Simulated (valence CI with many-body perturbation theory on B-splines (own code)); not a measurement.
Fr54+ in three bases

Computed by valence CI with perturbative core correlation (CI+MBPT): five valence electrons over a frozen Dirac-Fock core [Ar] 3d10, radial functions for each j: 9 s, 9 p, 8 d, 6 f, 3 g, 1 h, with the one-electron correlation potential Σ1 (screened to all orders), the two-electron term Σ2, the three-electron term Σ3, Breit, model QED; selected single and double excitations, second order for the rest, scaled by the run's own slope (own B-spline code, finite nucleus).

No measured spectrum was set against this ion. As an estimate, large intervals hold to a few tenths of a per cent, small ones and those within an open d or f shell to about a per cent. Among the levels kept, up to 610 cm⁻¹ of a level comes from second order outside the variational space, and about a tenth of that is noise between levels of different J, which matters for small intervals.

The reference run has the lowest level (4s^2 4p1/2^2 4p3/2) J=3/2 and an ionisation energy of 3259.38 eV. Its largest variational space holds 20000 state functions.

Levels are named by their leading jj configuration (3d3/2^4 stands for four electrons in 3d with j = 3/2), which in mixed levels can hold well under half, so a name can repeat and another be missing. Letters in brackets count levels of one name in rising energy.

Changed runs:
A. basis 6 s, 6 p, 5 d, 3 f, 1 g
B. basis 5 s, 5 p, 4 d, 2 f

Excitation energies of the reference run in cm⁻¹, and shifts in cm⁻¹:

```
                             Level  Reference      A      B
        (4s^2 4p1/2^2 4d3/2) J=3/2    1623990   +147   +941
        (4s^2 4p1/2 4p3/2^2) J=3/2    1776200   -191   -656
        (4s^2 4p1/2 4p3/2^2) J=5/2    1830850    -37    -48
        (4s^2 4p1/2 4p3/2^2) J=1/2    1901190    +27   +201
        (4s^2 4p1/2^2 4d5/2) J=5/2    2078820   +194  +1103
        (4s 4p1/2^2 4p3/2^2) J=5/2    2857540   -170   -546
        (4s 4p1/2^2 4p3/2^2) J=1/2    3012080    -20    +42
        (4s 4p1/2^2 4p3/2^2) J=3/2    3028040    -43   -2.5
(4s^2 4p1/2 4p3/2 4d3/2) J=5/2 [a]    3390000    -57   +129
(4s^2 4p1/2 4p3/2 4d3/2) J=3/2 [a]    3397670    -95    -14
(4s^2 4p1/2 4p3/2 4d3/2) J=1/2 [a]    3398470   -124   -127
    (4s^2 4p1/2 4p3/2 4d3/2) J=7/2    3446900   +169  +1199
            Ionisation energy (eV)    3259.38  -0.05  -0.19
```

Cost: 3 timed runs behind this took 37 to 77 s of wall time each, on one thread of Arm Neoverse V1. The hosts were shared with other jobs, which can slow a run.
